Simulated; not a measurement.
Input (B3LYP-D3(BJ)/def2-TZVP) for KOH in its triplet state, a loosely bound K···OH complex that lies above the ionic, closed-shell singlet ground state:

Input:
```yaml
crystal:
  periodic: [false, false, false]
  atoms:
    - {symbol: K, position_ang: [-0.70539967, -0.28145487, -0.57490998]}
    - {symbol: O, position_ang: [1.48097262, 0.48588858, 1.20201230]}
    - {symbol: H, position_ang: [1.55481278, 1.46053390, 1.30719115]}
basis:
  gaussian:
    orbitals: def2-TZVP
hamiltonian:
  xc: b3lyp
  dispersion: d3bj
magnetization: {spin_polarized: true, initial_magnetization: 2}
phonons: {temperatures: {t_min: 298.15, t_max: 298.15, t_step: 100}}
```

Output:

```
WARN dft: RAYON_NUM_THREADS=1 ignored (pool sized by the plan → 1); use --threads N
Functional definition: B3LYP
integrals: 0.02 GiB planned
520 factors; their error is unknown
mean field: 0.21 GiB planned
mean field evaluation 1: about -18385.0077 eV, gradient 2.1e1 eV
mean field evaluation 2: about -18383.5781 eV, gradient 3.0e1 eV
mean field evaluation 4: about -18386.6207 eV, gradient 3.8e-1 eV
mean field evaluation 8: about -18386.6911 eV, gradient 1.3e-2 eV
mean field evaluation 16: about -18386.6911 eV, gradient 5.2e-5 eV
mean field -18386.69112723 eV, -675.6984359787 hartree, gradient 7.4e-6 eV, S^2 2.002475; 1 other end points of the search recorded, 0 dependent functions left out
the calculation of the forces begins
reference -18386.69133334 eV, -675.6984435533 hartree; 15, 13 occupied and 55, 57 virtual orbitals, 520 factors
these checks for a lower state are left out or cut short: stability, starts, cluster_reference, orbital_swaps, neighbouring_geometries, increment
integrals: 0.02 GiB planned
520 factors; their error is unknown
mean field: 0.21 GiB planned
mean field evaluation 32: about -18386.6911 eV, gradient 1.4e-6 eV
mean field -18386.69114789 eV, -675.6984367380 hartree, gradient 1.4e-6 eV, S^2 2.002474; 0 other end points of the search recorded, 0 dependent functions left out
the calculation of the forces begins
reference -18386.69135393 eV, -675.6984443099 hartree; 15, 13 occupied and 55, 57 virtual orbitals, 520 factors
these checks for a lower state are left out or cut short: stability, starts, cluster_reference, orbital_swaps, neighbouring_geometries, increment
integrals: 0.02 GiB planned
520 factors; their error is unknown
mean field: 0.21 GiB planned
mean field -18386.69110298 eV, -675.6984350878 hartree, gradient 1.3e-6 eV, S^2 2.002475; 0 other end points of the search recorded, 0 dependent functions left out
the calculation of the forces begins
reference -18386.69130918 eV, -675.6984426652 hartree; 15, 13 occupied and 55, 57 virtual orbitals, 520 factors
these checks for a lower state are left out or cut short: stability, starts, cluster_reference, orbital_swaps, neighbouring_geometries, increment
integrals: 0.02 GiB planned
520 factors; their error is unknown
mean field: 0.21 GiB planned
mean field -18386.69112503 eV, -675.6984358981 hartree, gradient 8.7e-7 eV, S^2 2.002475; 0 other end points of the search recorded, 0 dependent functions left out
the calculation of the forces begins
reference -18386.69133117 eV, -675.6984434735 hartree; 15, 13 occupied and 55, 57 virtual orbitals, 520 factors
these checks for a lower state are left out or cut short: stability, starts, cluster_reference, orbital_swaps, neighbouring_geometries, increment
integrals: 0.02 GiB planned
520 factors; their error is unknown
mean field: 0.21 GiB planned
mean field -18386.69112918 eV, -675.6984360506 hartree, gradient 9.4e-7 eV, S^2 2.002475; 0 other end points of the search recorded, 0 dependent functions left out
the calculation of the forces begins
reference -18386.69133528 eV, -675.6984436245 hartree; 15, 13 occupied and 55, 57 virtual orbitals, 520 factors
these checks for a lower state are left out or cut short: stability, starts, cluster_reference, orbital_swaps, neighbouring_geometries, increment
integrals: 0.02 GiB planned
520 factors; their error is unknown
mean field: 0.21 GiB planned
mean field -18386.69109097 eV, -675.6984346462 hartree, gradient 2.0e-6 eV, S^2 2.002474; 0 other end points of the search recorded, 0 dependent functions left out
the calculation of the forces begins
reference -18386.69129713 eV, -675.6984422226 hartree; 15, 13 occupied and 55, 57 virtual orbitals, 520 factors
these checks for a lower state are left out or cut short: stability, starts, cluster_reference, orbital_swaps, neighbouring_geometries, increment
integrals: 0.02 GiB planned
520 factors; their error is unknown
mean field: 0.21 GiB planned
mean field evaluation 64: about -18386.6911 eV, gradient 6.5e-2 eV
mean field -18386.69115528 eV, -675.6984370097 hartree, gradient 2.0e-6 eV, S^2 2.002475; 0 other end points of the search recorded, 0 dependent functions left out
the calculation of the forces begins
reference -18386.69136135 eV, -675.6984445826 hartree; 15, 13 occupied and 55, 57 virtual orbitals, 520 factors
these checks for a lower state are left out or cut short: stability, starts, cluster_reference, orbital_swaps, neighbouring_geometries, increment
integrals: 0.02 GiB planned
520 factors; their error is unknown
mean field: 0.21 GiB planned
mean field -18386.69106555 eV, -675.6984337122 hartree, gradient 2.0e-6 eV, S^2 2.002479; 0 other end points of the search recorded, 0 dependent functions left out
the calculation of the forces begins
reference -18386.69127167 eV, -675.6984412869 hartree; 15, 13 occupied and 55, 57 virtual orbitals, 520 factors
these checks for a lower state are left out or cut short: stability, starts, cluster_reference, orbital_swaps, neighbouring_geometries, increment
integrals: 0.02 GiB planned
520 factors; their error is unknown
mean field: 0.21 GiB planned
mean field -18386.69105502 eV, -675.6984333250 hartree, gradient 1.9e-6 eV, S^2 2.002470; 0 other end points of the search recorded, 0 dependent functions left out
the calculation of the forces begins
reference -18386.69126113 eV, -675.6984408996 hartree; 15, 13 occupied and 55, 57 virtual orbitals, 520 factors
these checks for a lower state are left out or cut short: stability, starts, cluster_reference, orbital_swaps, neighbouring_geometries, increment
integrals: 0.02 GiB planned
520 factors; their error is unknown
mean field: 0.21 GiB planned
mean field -18386.69113408 eV, -675.6984362304 hartree, gradient 1.9e-6 eV, S^2 2.002475; 0 other end points of the search recorded, 0 dependent functions left out
the calculation of the forces begins
reference -18386.69134022 eV, -675.6984438061 hartree; 15, 13 occupied and 55, 57 virtual orbitals, 520 factors
these checks for a lower state are left out or cut short: stability, starts, cluster_reference, orbital_swaps, neighbouring_geometries, increment
integrals: 0.02 GiB planned
520 factors; their error is unknown
mean field: 0.21 GiB planned
mean field evaluation 96: about -18386.6911 eV, gradient 3.3e-4 eV
mean field -18386.69111467 eV, -675.6984355172 hartree, gradient 1.9e-6 eV, S^2 2.002474; 0 other end points of the search recorded, 0 dependent functions left out
the calculation of the forces begins
reference -18386.69132076 eV, -675.6984430909 hartree; 15, 13 occupied and 55, 57 virtual orbitals, 520 factors
these checks for a lower state are left out or cut short: stability, starts, cluster_reference, orbital_swaps, neighbouring_geometries, increment
integrals: 0.02 GiB planned
520 factors; their error is unknown
mean field: 0.21 GiB planned
mean field -18386.69105663 eV, -675.6984333842 hartree, gradient 1.9e-6 eV, S^2 2.002470; 0 other end points of the search recorded, 0 dependent functions left out
the calculation of the forces begins
reference -18386.69126272 eV, -675.6984409581 hartree; 15, 13 occupied and 55, 57 virtual orbitals, 520 factors
these checks for a lower state are left out or cut short: stability, starts, cluster_reference, orbital_swaps, neighbouring_geometries, increment
integrals: 0.02 GiB planned
520 factors; their error is unknown
mean field: 0.21 GiB planned
mean field -18386.69106301 eV, -675.6984336186 hartree, gradient 2.0e-6 eV, S^2 2.002479; 0 other end points of the search recorded, 0 dependent functions left out
the calculation of the forces begins
reference -18386.69126914 eV, -675.6984411940 hartree; 15, 13 occupied and 55, 57 virtual orbitals, 520 factors
Total energy: -18386.73183610 eV, -675.6999320022 hartree
Atom 0 at    -0.705400    -0.281455    -0.574910 Å, force    -0.000043     0.000098    -0.000030 eV/Å
Atom 1 at     1.480973     0.485889     1.202012 Å, force     0.000313     0.000105     0.000254 eV/Å
Atom 2 at     1.554813     1.460534     1.307191 Å, force    -0.000269    -0.000203    -0.000224 eV/Å
Dipole moment:     0.213431     0.210889     0.179935 e Å
Vibrations: 120.01 206.90 3547.55 cm⁻¹, zero-point energy 0.240186 eV
```
